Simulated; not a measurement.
Ag(CO)(SH) (CHAgOS). Charge 0, multiplicity 1. Geometry B3LYP-D4/def2-TZVP, basis def2-TZVP.

```csv
run,HOMO (eV),LUMO (eV)
A,-6.07,-2.73
B,-6.25,-2.49
C,-5.34,-3.38
D,-5.19,-3.27
E,-5.86,-2.86
F,-6.39,-2.40
```

In the def2 sets Ag takes a core potential; there is no spin–orbit coupling. B3LYP takes the VWN-RPA correlation. HSE06 is defined as in plane-wave codes, on full-range PBE exchange.

Problem. The runs used B3LYP, BLYP, HSE06, PBE, PBE0, r2SCAN0. Estimate which is which.

Solution. A B3LYP (20 % exact exchange); B PBE0 (25 % exact exchange); C PBE (0 % exact exchange); D BLYP (0 % exact exchange); E HSE06 (range-separated); F r2SCAN0 (25 % exact exchange). Exact exchange lowers occupied and raises empty levels; among semilocal functionals meta-GGAs tend to open the gap a little, and such runs are hard to tell apart. The gap grows from 1.92 eV (BLYP) to 3.99 eV (r2SCAN0).

Run times: 6 timed runs behind this (inputs of 5 atoms) needed 0.75 to 2.9 s of wall time each (median 1.6 s), on 4 threads of Arm Neoverse V2. Among them: B3LYP-D4/def2-TZVP single point, 1.9 s. The hosts were shared with other jobs. The program was a development build.
